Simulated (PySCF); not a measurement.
## Two-component Hartree-Fock for Sg(87+) (seaborgium, charge +87)

Start: [Ar] 3d1; 3d3/2 filled at m_j = +3/2. Calculated with PySCF 2.14 in an uncontracted even-tempered set (14 s from 39 bohr⁻², ratio 2.8; 13 p from 51 bohr⁻², ratio 2.8; 8 d from 51 bohr⁻², ratio 2.8; 3 f from 150 bohr⁻², ratio 3): generalised Hartree-Fock with the X2C-1e Hamiltonian and a Gaussian nucleus; one run each with spin-orbit coupling (SO) switched off, then screened by Boettger's factors.

```json
{"spinor shell": "1s1/2", "electrons": "2", "ε, spin-free (eV)": "-174270.9", "ε, screened SO (eV)": "-174071.2", "weight of nominal j (screened SO)": "1.000", "rms radius, screened SO (bohr)": "0.0120"}
{"spinor shell": "2s1/2", "electrons": "2", "ε, spin-free (eV)": "-41155.7", "ε, screened SO (eV)": "-41091.8", "weight of nominal j (screened SO)": "1.000", "rms radius, screened SO (bohr)": "0.0488"}
{"spinor shell": "2p1/2", "electrons": "2", "ε, spin-free (eV)": "-33989.5", "ε, screened SO (eV)": "-40139.3", "weight of nominal j (screened SO)": "1.000", "rms radius, screened SO (bohr)": "0.0402"}
{"spinor shell": "2p3/2", "electrons": "4", "ε, spin-free (eV)": "-33989.5", "ε, screened SO (eV)": "-32076.8", "weight of nominal j (screened SO)": "1.000", "rms radius, screened SO (bohr)": "0.0514"}
{"spinor shell": "3s1/2", "electrons": "2", "ε, spin-free (eV)": "-15973.6", "ε, screened SO (eV)": "-15954.2", "weight of nominal j (screened SO)": "1.000", "rms radius, screened SO (bohr)": "0.122"}
{"spinor shell": "3p1/2", "electrons": "2", "ε, spin-free (eV)": "-13932.0", "ε, screened SO (eV)": "-15575.1", "weight of nominal j (screened SO)": "1.000", "rms radius, screened SO (bohr)": "0.114"}
{"spinor shell": "3p3/2", "electrons": "4", "ε, spin-free (eV)": "-13932.0", "ε, screened SO (eV)": "-13397.6", "weight of nominal j (screened SO)": "1.000", "rms radius, screened SO (bohr)": "0.134"}
{"spinor shell": "3d3/2", "electrons": "1", "ε, spin-free (eV)": "-12759.0", "ε, screened SO (eV)": "-13004.5", "weight of nominal j (screened SO)": "1.000", "rms radius, screened SO (bohr)": "0.113"}
```

```
   quantity     spin-free   screened SO
E (hartree)  -30362.88048  -30599.03611
        M_J           3/2           3/2
       ⟨J²⟩         3.750         3.750
       ⟨L²⟩         6.000         6.327
       ⟨S²⟩         0.750         1.077
```

Each row is a mean over spinors that exchange with the open shell spreads, by up to 43.986 eV (3p1/2).

Breit and QED terms are absent; they matter most for the inner s and p1/2 levels.

Densities and radii are taken from the X2C orbitals without a picture-change correction, which distorts them close to the nucleus.

Without spin-orbit coupling the j labels of p, d and f shells carry no meaning; the spin-free column gives the mean over the occupied spinors of each nl shell.
